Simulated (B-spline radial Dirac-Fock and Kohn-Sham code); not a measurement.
## Compton profile of At⁺

System: astatine as At⁺ in the configuration [Xe] 4f14 5d10 6s2 6p4.

The computed values come from an atomic code on a B-spline grid: the impulse approximation on Dirac-Fock densities. pz is in atomic units of momentum; subshell profiles are per electron, for a selection of subshells; open shells are spread over both j values by their weights.

```
  pz  J total   J 3d5/2   J 4f7/2   J 5d3/2   J 6p3/2
   0    10.81    0.0278    0.0565     0.187     0.627
 0.1    10.76    0.0278    0.0565     0.187     0.627
0.14    10.71    0.0278    0.0565     0.187     0.625
 0.2    10.60    0.0278    0.0565     0.187     0.621
0.28    10.39    0.0278    0.0565     0.187     0.605
0.39    9.965    0.0278    0.0565     0.187     0.560
0.55    9.162    0.0278    0.0565     0.187     0.447
0.78    7.968    0.0278    0.0565     0.186     0.253
 1.1    6.825    0.0278    0.0565     0.180    0.0796
 1.5    6.026    0.0278    0.0565     0.163    0.0222
 2.2    4.787    0.0278    0.0564     0.110    0.0176
   3    3.605    0.0278    0.0558    0.0513   0.00802
 4.3    2.690    0.0277    0.0526    0.0103   0.00152
   6    2.032    0.0274    0.0430   0.00502   0.00122
 8.5    1.259    0.0261    0.0257   0.00336  0.000326
  12   0.7057    0.0218   0.00993  0.000701  0.000124
  17   0.3741    0.0133   0.00224  0.000309  6.55e-05
  24   0.1799   0.00508  0.000295  0.000211  1.06e-05
  33  0.08313   0.00126  2.84e-05  6.56e-05  7.94e-06
  47  0.03209  0.000157  1.36e-06  9.16e-06  3.85e-06
  66  0.01234  1.39e-05    < 1e-6    < 1e-6    < 1e-6
```

J(0) = 10.81. The 6p3/2 subshell gives the largest part, 15 %.

Mean momentum ⟨p⟩ by subshell (a.u.): 1s1/2 96.3, 2s1/2 34.3, 2p1/2 44.8, 2p3/2 37.7, 3s1/2 17.2, 3p1/2 20.5, 3p3/2 18.3, 3d3/2 22.1, 3d5/2 21.4, 4s1/2 9.05, 4p1/2 10.2, 4p3/2 9.28, 4d3/2 10.4, 4d5/2 10.1, 4f5/2 10.7, 4f7/2 10.6, 5s1/2 4.16, 5p1/2 4.43, 5p3/2 4.01, 5d3/2 3.87, 5d5/2 3.73, 6s1/2 1.49, 6p1/2 1.46, 6p3/2 1.28.
